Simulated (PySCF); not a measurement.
**Vibration and rotation of PaC**

ROHF-SCS-MP2 constants of PaC, quartet, about 1.5 electrons in the 5f shell (Mulliken), real f orbitals that mix terms (Pa ANO-RCC-VDZP, C ANO-RCC-VDZP; spin-free X2C with a Gaussian nucleus (PySCF 2.14); masses 231.0359 and 12.0000 u):

* ωe: 927.7 cm⁻¹
* ωexe: 2.85 cm⁻¹
* Be: 0.40964 cm⁻¹
* αe: 0.00181 cm⁻¹
* D (centrifugal): 3.2e-07 cm⁻¹

(1) Give the vibrational terms G(v) and spacings up to v = 6.

Correlated steps freeze 35 core orbitals. Spin–orbit coupling is left out, which matters for elements this heavy, above all for dissociation energies. The state is the lowest single determinant that the PBE0 search found; with open d or f shells the true ground state can be another one.

Results:

(1) G(v) = ωe(v+½) − ωexe(v+½)².

| v | G(v) (cm⁻¹) | G(v) − G(v−1) | Bv (cm⁻¹) |
| --- | --- | --- | --- |
| 0 | 463.1 |  | 0.4087 |
| 1 | 1385.1 | 922.0 | 0.4069 |
| 2 | 2301.4 | 916.3 | 0.4051 |
| 3 | 3212.0 | 910.6 | 0.4033 |
| 4 | 4116.9 | 904.9 | 0.4015 |
| 5 | 5016.1 | 899.2 | 0.3997 |
| 6 | 5909.6 | 893.5 | 0.3979 |
